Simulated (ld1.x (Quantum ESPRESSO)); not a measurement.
**Es: PAW pseudisation with PW91, fully relativistic reference atom.**

| Quantity | Value |
| --- | --- |
| Element | Es |
| Generator | ld1.x (Quantum ESPRESSO) 7.5 |
| Type | PAW |
| Functional | PW91 |
| Relativity | fully relativistic |
| Frozen core | [Xe] 4f14 5d10 |
| Valence charge | 21 |
| Reference configuration | 5f11 6s2 6p6 6d0 7s2 7p0 |
| Partial waves | 6s (bound): rcut 1.65, rcutus 1.70 bohr; 7s (bound): rcut 1.65, rcutus 1.70 bohr; 6p (bound): rcut 2.20, rcutus 2.40 bohr; 7p (bound, empty): rcut 2.20, rcutus 2.40 bohr; 6d (bound, empty): rcut 2.00, rcutus 2.65 bohr; 6d channel at 0.55 Ry: rcut 2.00, rcutus 2.65 bohr; 5f (bound): rcut 1.45, rcutus 1.75 bohr; 5f channel at 1.1 Ry: rcut 1.45, rcutus 1.75 bohr |
| Local potential | all-electron potential smoothed inside 2.00 bohr (lloc = -1) |
| Core correction | a·sin(br)/r model core inside 1.20 bohr |
| Augmentation charge | BESSEL, radius 1.45 bohr |

Open shells are filled in proportion to 2j + 1 (rel_dist='average').

Poles of the logarithmic derivatives, all-electron (AE) and pseudo (PS). s: poles at -4.2, 2.4 (AE) and -4.2, 2.4 (PS) Ry. p1/2: poles at -2.5, 3.6 (AE) and -4.8, -2.5, 3.3 (PS) Ry. p3/2: poles at -1.3, 4.8 (AE) and -1.3, 4.9 (PS) Ry. d3/2: poles at 1.0 (AE) and 1.0 (PS) Ry. d5/2: poles at 1.2 (AE) and 1.2 (PS) Ry. f5/2: poles at -0.3, 4.2 (AE) and -0.3, 4.2 (PS) Ry. f7/2: poles at -0.2, 4.3 (AE) and -0.2, 4.3 (PS) Ry. Test radius 2.89 bohr.

- Largest excitation error: +82 meV (all-electron minus pseudo) for 5f10 6s2 6p6 6d0 7s0 7p0, out of 7 test configurations

The ghost test of this file was not conclusive.

Cost: the run behind this took 18 s (wall time) on one thread (processor not recorded).
